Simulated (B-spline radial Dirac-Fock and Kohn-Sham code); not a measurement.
**Binding energies of Np⁸⁵⁺**

System: Np⁸⁵⁺ in the configuration [He] 2s2 2p4; nuclear rms radius 5.7436 fm (A = 237).

Model: Dirac-Fock (average of configuration) total-energy differences with a finite nucleus, the Breit interaction including its frequency dependence, and self-energy and vacuum-polarisation corrections. Program: a radial finite-basis atomic code. The model has no electron correlation. Energies are counted from the vacuum level.

All terms are in eV, carry their sign (relaxation lowers the binding energy) and add up to the binding energy; ⟨r⟩ is the mean radius of the orbital in the initial state.

```
subshell  −ε (Koopmans)  relaxation    Gaunt  retardation  self-energy  vacuum polarisation  binding energy  ⟨r⟩ (bohr)
       K       129596.0      -21.39  -474.17        31.56      -359.86                91.20        128863.4       0.013
      L1        31636.0       -2.30   -57.26         3.99       -62.58                15.22         31533.1       0.054
    L2,3        28249.8       -2.68   -69.96        13.76        -7.20                 0.55         28184.3       0.054
```

For the deepest level, K (1s), the Breit terms make up -0.343 % of the binding energy, QED -0.208 % and orbital relaxation -0.017 %.

Going to the tabulated ground configuration of the next ion removes an electron from L2,3 (2p), computed at 28184.3 eV. NIST lists 26770 ± 220 eV as the ionisation energy of this species (theoretical), -1414.25 eV from the computed value. Where a p, d or f shell is open in either ion the computed value averages over both j values and all terms, while the table refers to the lowest levels; that difference holds spin-orbit splitting (largest in heavy or highly charged ions), term energies where several electrons share open shells, and correlation, and it can reach 10 % or more.
